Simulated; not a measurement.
`O=C=[N][Sn]([F])([F])[N]=C=O` at its PBE0-D4/def2-TZVP geometry, where that method's forces vanish. Charge 0, multiplicity 1. Sn: def2 effective core potential.

```xyz
9

O    -1.9678    1.2859   -3.1981
C    -1.4278    0.7017   -2.3566
N    -0.8835    0.0112   -1.5257
Sn    0.0533    0.3560    0.1650
F    -1.0880    1.2401    1.3840
F     1.5172    1.5175   -0.1150
N     0.6655   -1.3524    0.9144
C     1.2768   -1.6799    1.9057
O     1.8543   -2.0801    2.8263
```

Problem. What forces (eV/Å) does B3LYP-D4/def2-TZVPP give on these atoms in the Gaussian-basis code of the program? (An estimate is asked.)

Solution. The program gave:
```
O1  -0.158  0.175 -0.246
C2   0.071 -0.109  0.105
N3  -0.074 -0.102 -0.148
Sn4 -0.017 -0.104 -0.047
F5  -0.234  0.181  0.249
F6   0.300  0.237 -0.058
N7   0.029 -0.193  0.014
C8  -0.086  0.029 -0.143
O9   0.170 -0.114  0.272
```

B3LYP here is the variant with VWN-RPA as its local correlation; programs differ in this.

Wall times of runs on this molecule (9 atoms): PBE0-D4/def2-TZVPP single point, 3.3 s; B3LYP-D4/def2-TZVPP single point, 4.8 s; PBE0-D4/def2-TZVP vibrational analysis, 3.1 min. They ran on 8 threads of Arm Neoverse V2. The hosts were shared, and the program was a development build.
